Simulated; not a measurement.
Q: Rn+, configuration [Xe] 4f13 5d10 6s2 6p6 (not the ground configuration). Calculated with a radial shooting solver on a logarithmic mesh with Libxc functionals: Dirac Kohn-Sham, PBE, spin-unpolarised, spherical densities, finite nucleus; open shells are shared between the two j in proportion to 2j + 1; Fermi nuclear charge, rms radius 5.6915 fm.

Spin-orbit splittings of the eigenvalues, e(l+1/2) - e(l-1/2), with zeta = 2 splitting/(2l+1) and mean radii in bohr:

shell  occ.  splitting (eV)  zeta (eV)  <r> j=l-1/2  <r> j=l+1/2
2p        6            2750       1833      0.05103      0.06046
3p        6           622.0      414.7       0.1532       0.1703
3d       10           130.2      52.08       0.1475       0.1526
4p        6               ?          ?       0.3553       0.3900
4d       10           29.51      11.80       0.3902       0.4010
4f       13           7.224      2.064       0.3990       0.4045
5p        6           34.08      22.72       0.7994       0.8800
5d       10           4.795      1.918        1.024        1.056
6p        6           4.425      2.950        2.064        2.335

Estimate the 4p splitting.

A: 157.6 eV (zeta = 105.1 eV).

Timing: the run behind this took 0.19 s of wall time on one thread (processor not recorded).
